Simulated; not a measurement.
All-electron atom: Es+ in [Rn] 5f(5/2: 6, 7/2: 4) 7s2 (not the ground configuration).

Method: Dirac Kohn-Sham, PBE, spin-unpolarised, spherical densities, finite nucleus; Fermi nuclear charge, rms radius 5.85 fm (estimated from 0.836 A^(1/3) + 0.57 fm); computed with a radial shooting solver on a logarithmic mesh with Libxc functionals.

Energy parts (eV):
part                       energy
total                  -924352.50
kinetic                1181334.96
electron-nucleus      -2430766.16
Hartree                 340030.80
exchange-correlation    -14952.11

Orbitals (lengths in bohr, moments of r in powers of bohr; r(90%) holds 90 % of the orbital's charge):
orbital  occ.  eigenvalue (eV)  r(90%)
1s1/2       2        -138599.5  0.0228
2s1/2       2        -26645.20  0.0801
2p1/2       2        -25798.26  0.0689
2p3/2       4        -20249.36  0.0838
3s1/2       2        -6889.036   0.195
3p1/2       2        -6493.155   0.187
3p3/2       4        -5190.245   0.214
3d3/2       4        -4564.919   0.191
3d5/2       6        -4312.613   0.198
4s1/2       2        -1836.291   0.407
4p1/2       2        -1651.991   0.407
4p3/2       4        -1299.929   0.461
4d3/2       4        -1008.072   0.463
4d5/2       6        -945.2081   0.478
4f5/2       6        -560.6802   0.473
4f7/2       8        -543.3331   0.480
5s1/2       2        -429.2969   0.816
5p1/2       2        -353.5035   0.847
5p3/2       4        -263.1601   0.962
5d3/2       4        -151.9275    1.08
5d5/2       6        -138.4983    1.12
6s1/2       2         -69.4223    1.80
6p1/2       2         -46.6457    2.03
6p3/2       4         -32.1588    2.42
5f5/2       6         -17.6482    1.74
5f7/2       4         -15.7644    1.80
7s1/2       2         -10.8920    4.84

The highest occupied level is 7s1/2 at -10.892 eV. Summed over all electrons, <r^2> = 74.80 bohr^2, which gives a Langevin (diamagnetic) susceptibility term of -59.2 x 10^-6 cm^3/mol. The density falls to 0.001 e/bohr^3 at r = 4.70 bohr.

Time and hardware: the run behind this took 0.21 s (wall time) on one thread (processor not recorded).
